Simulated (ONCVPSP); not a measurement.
## copper: ONCV pseudisation with LDA (Perdew-Zunger), scalar-relativistic reference atom.

ONCVPSP 4.0.1 input, shortened (lines: element, Z, core and valence counts, functional; n l f; lmax; l rc ep ncon nbas qcut; lloc lpopt rc5 dvloc0; l nproj debl; icmod fcfact rcfact), LDA (Perdew-Zunger), scalar-relativistic:

```
  Cu 29.00    4    3        3      upf
    1    0    2.00
    2    0    2.00
    2    1    6.00
    3    0    2.00
    3    1    6.00
    3    2   10.00
    4    0    1.00
    2
    0    2.50    0.00    3    6    3.20
    1    0.40    0.00    4    7   17.30
    2    1.40    0.00    4    9   12.20
    4    5    0.30    0.00
    0    3    3.70
    1    2    1.50
    2    2    0.50
    3    2.50    1.30
```

(1) Does the generator finish with these settings?

## Answers

(1) No. ONCVPSP 4.0.1 stopped with "optimize: ERROR ps0norm > uunorm, code will stop": the continuity conditions at rc already need more norm inside rc than the all-electron wave has, so norm conservation cannot be met. It happened in the p channel.

Timing: the ONCVPSP run behind this lasted 0.77 s of wall time on one thread (processor not recorded).
